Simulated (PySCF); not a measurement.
PySCF input:

```python
from pyscf import gto, scf, dft

mol = gto.M(
    atom='''
    K    -0.00000000   -0.00000000   -0.96563690
    F     0.00000000    0.00000000    2.03856679
    ''',
    basis='def2-tzvpd',
    charge=1,
    spin=1,
    symmetry='C2v',
    verbose=4,
)

mf = scf.UHF(mol).density_fit(auxbasis='def2-universal-jkfit')
mf.conv_tol = 1e-9
mf.max_cycle = 100
mf.max_memory = 1500
mf.kernel()
if not mf.converged:
    mf = mf.newton()
    mf.kernel(mf.make_rdm1())
mf.analyze()
```

Task: What final total energy does it print?

Result: -698.42078 Eh (HF/def2-TZVPD).
